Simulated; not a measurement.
Harmonic frequencies (cm⁻¹) at PBE0-D4/def2-TZVP from the program: 200, 264, 312, 583, 677, 771, 853, 886, 986, 1171, 1251, 1450, 2431, 2752, 3175.

Each molecule was computed in one conformer, which needn't be the lowest.

Task: Which molecule is it?
A. `B[Se]C=O`
B. `N/C=[CH]/[AlH][F]`
C. `[SeH]C1BO1`
D. `BC(O)=[Se]`

Result: C.

Wall-clock times of runs on species here: PBE0-D4/def2-TZVP vibrational analysis (4 runs), 1.8 to 2.1 min each. They ran on 2 to 4 threads of Arm Neoverse V1 or Arm Neoverse V2. Shared hosts; development build.
